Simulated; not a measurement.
The lanthanum ion La4+, 53 electrons, occupied as [Kr] 4d10 5s1 5p5 6s1 (not the ground configuration). Method: scalar-relativistic Kohn-Sham, PBE, spin-unpolarised, spherical densities, finite nucleus; Fermi nuclear charge, rms radius 4.855 fm; computed with a radial shooting solver on a logarithmic mesh with Libxc functionals.

Normalised radial functions P(r) = r R(r), r in bohr:

```
   r/bohr * 5p, o 6s (the largest magnitude, 0.918, reaches the edge; | marks zero, & curves that meet)
 0.002154                             *o
 0.002507                             *o
 0.002919                             *o
 0.003371                             *o
 0.003924                             *o
 0.004568                             * o
 0.005276                             * o
 0.006142                             * o
  0.00715                             |*o
 0.008258                             |*o
 0.009613                             |*o
  0.01119                             |*o
  0.01303                             | &
  0.01505                             | &
  0.01752                             | &
  0.02039                             | o*
  0.02355                             |o  *
  0.02742                             |o  *
  0.03192                             o    *
  0.03686                            o|     *
  0.04291                           o |     *
  0.04996                          o  |      *
  0.05816                          o  |      *
  0.06716                         o   |     *
  0.07819                         o   |    *
  0.09102                          o  |  *
   0.1051                           o |*
   0.1224                           * o
   0.1425                        *    | o
   0.1645                     *       |   o
   0.1915                    *        |    o
    0.223                    *        |    o
   0.2596                      *      |   o
   0.2998                          *  |o
    0.349                           o |  *
   0.4063                        o    |        *
   0.4692                     o       |            *
   0.5463                     o       |              *
    0.636                        o    |           *
   0.7345                             o     *
    0.855                           * |    o
   0.9954                 *           |         o
    1.159         *                   |           o
    1.338    *                        |          o
    1.558  *                          |    o
    1.814    *                     o  |
    2.095         *         o         |
    2.438            o  *             |
    2.839         o          *        |
    3.278         o              *    |
    3.817             o             * |
    4.443                  o         *|
    5.173                       o     *
    5.974                          o  *
    6.954                            o*
    8.096                             &
     9.35                             &
    10.88                             &
```

5p: eigenvalue -61.522 eV, 3 radial nodes at r = 0.109, 0.325, 0.823 bohr, <r> = 1.67 bohr, 90 % of the charge inside 2.39 bohr. 6s: eigenvalue -30.817 eV, 5 radial nodes at r = 0.0309, 0.122, 0.320, 0.742, 1.73 bohr, <r> = 3.10 bohr, 90 % of the charge inside 4.33 bohr.

Time and hardware: the run behind this took 0.19 s of wall time on one thread (processor not recorded).
